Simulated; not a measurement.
Results of a calculation; reference values are marked as such.
Au4+, configuration [Xe] 4f14 5d7.

Code: a radial shooting solver on a logarithmic mesh with Libxc functionals. Model: Dirac Kohn-Sham, PBEsol, spin-unpolarised, spherical densities, finite nucleus; open shells fill j = l - 1/2 first; Fermi nuclear charge, rms radius 5.4371 fm.

Energy parts (eV):
total: -517954.52
kinetic: 594596.47
electron-nucleus: -1300518.37
Hartree: 197718.70
exchange-correlation: -9751.32

Orbitals (lengths in bohr, moments of r in powers of bohr; <r^-3> diverges for s and p1/2):
orbital  occ.  eigenvalue (eV)  <r^-3>
1s1/2       2        -80634.01       -
2s1/2       2        -14260.51       -
2p1/2       2        -13682.76       -
2p3/2       4        -11848.31   20500
3s1/2       2        -3405.521       -
3p1/2       2        -3144.563       -
3p3/2       4        -2739.793    4766
3d3/2       4        -2304.441   832.4
3d5/2       6        -2217.404   690.5
4s1/2       2        -779.8304       -
4p1/2       2        -668.3612       -
4p3/2       4        -571.1872    1147
4d3/2       4        -388.3052   179.6
4d5/2       6        -370.2022   145.6
4f5/2       6        -135.5549   30.32
4f7/2       8        -131.7359   28.81
5s1/2       2        -159.8868       -
5p1/2       2        -123.3428       -
5p3/2       4        -106.2986   198.6
5d3/2       4         -55.9910   20.27
5d5/2       3         -53.9931   16.16

The highest occupied level is 5d5/2 at -53.993 eV. For comparison, the ionisation energy in NIST's Atomic Spectra Database is 60 eV (theoretical). In exact Kohn-Sham theory the highest level is minus the ionisation energy, but local and semilocal functionals leave it too shallow, through self-interaction and a potential that decays too fast; potentials with the right tail come closer.

Beside tabulated values, note that spin-unpolarised runs miss the spin-polarisation part of the exchange energy of open shells.

Run time: the calculation behind this took 0.15 s of wall time on one thread (processor not recorded).
